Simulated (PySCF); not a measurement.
Isomers of C6H4F2, one GFN2-xTB conformer each. Single-point energies are computed at PBE0/pcSseg-1 (PySCF, gas phase, no added dispersion term), electronic only.

```tsv
SMILES	GFN2-xTB relative energy (kJ/mol)
Fc1cccc(F)c1	0.0
C#CCC#CC(F)F	341.2
Fc1ccc(F)cc1	0.4
Fc1ccccc1F	17.1
```

Task: What does PBE0/pcSseg-1 give for the same structures?

Result: 
| SMILES | PBE0/pcSseg-1 E (Eh) | PBE0/pcSseg-1 (kJ/mol) | GFN2-xTB (kJ/mol) | point group |
| --- | --- | --- | --- | --- |
| Fc1cccc(F)c1 | -430.21702 | 0.0 | 0.0 | C2v |
| Fc1ccc(F)cc1 | -430.21587 | 3.0 | 0.4 | D2h |
| Fc1ccccc1F | -430.21037 | 17.5 | 17.1 | C2v |
| C#CCC#CC(F)F | -430.06659 | 394.9 | 341.2 | Cs |

Both levels put the same isomer lowest; measured from each level's own lowest isomer, the values differ by up to 53.7 kJ/mol (C#CCC#CC(F)F: 341.2 against 394.9). As drawn, the lowest has an aromatic ring, which the highest lacks; the highest has a C≡C bond and two fluorines on one carbon, which the lowest lacks. Neighbours about 10 kJ/mol apart or less (Fc1cccc(F)c1 and Fc1ccc(F)cc1) can change places with a better method, another conformer or zero-point energy.

Task: Which frontier levels, dipoles and rotational constants go with these structures?

Result: 
| SMILES | HOMO (eV, PBE0/pcSseg-1) | LUMO (eV) | dipole (D) | A, B, C (MHz) |
| --- | --- | --- | --- | --- |
| Fc1cccc(F)c1 | -7.46 | -0.68 | 1.53 | 3774, 1763, 1202 |
| Fc1ccc(F)cc1 | -7.23 | -0.86 | 0.00 | 5690, 1434, 1146 |
| Fc1ccccc1F | -7.42 | -0.67 | 2.59 | 3234, 2247, 1326 |
| C#CCC#CC(F)F | -8.21 | 0.04 | 2.55 | 5766, 744.7, 738.9 |

Cost: 4 timed runs behind this (PBE0/pcSseg-1 NMR shielding; inputs of 12 atoms) took 17 to 36 s of wall time each, on one thread of Arm Neoverse N1 (where recorded). Some hosts were shared with other jobs, which can slow a run.
